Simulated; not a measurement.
Results of a calculation; reference values are marked as such.
Correlation energies from several functionals, in hartree. Species: Cn [Rn] 5f14 6d10 7s2; Eu2+ [Xe] 4f7; He [He]; Cl6+ [Ne] 3s1; Ba [Xe] 6s2. Level of theory: non-relativistic Kohn-Sham, LDA (Slater exchange, Perdew-Wang correlation), spin-polarised, spherical densities, point nucleus (a radial shooting solver on a logarithmic mesh with Libxc functionals). Every spin shell is full or empty, so the densities are truly spherical. Functionals are evaluated on that one density, not self-consistently.

functional,Cn,Eu2+,He,Cl6+,Ba
PW92,-12.205,-6.1121,-0.11108,-0.98535,-5.3565
PZ,-12.223,-6.1050,-0.11091,-0.98290,-5.3575
Wigner,-6.0873,-3.2203,-0.095367,-0.55557,-2.9701
Chachiyo,-12.085,-6.0301,-0.10805,-0.97030,-5.2882
LYP,-6.2583,-3.2040,-0.043517,-0.48128,-2.8333
revTPSS,-7.4666,-3.5247,-0.045428,-0.42717,-3.0483
SCAN,-7.4783,-3.5204,-0.037642,-0.41669,-3.0190
B95,-9.2866,-4.3115,-0.041410,-0.52478,-3.6878
Tao-Mo,-7.2912,-3.3944,-0.028567,-0.37960,-2.9093

Run times: 5 timed runs behind this took 0.11 to 0.51 s of wall time each (median 0.35 s), on one thread (processor not recorded).
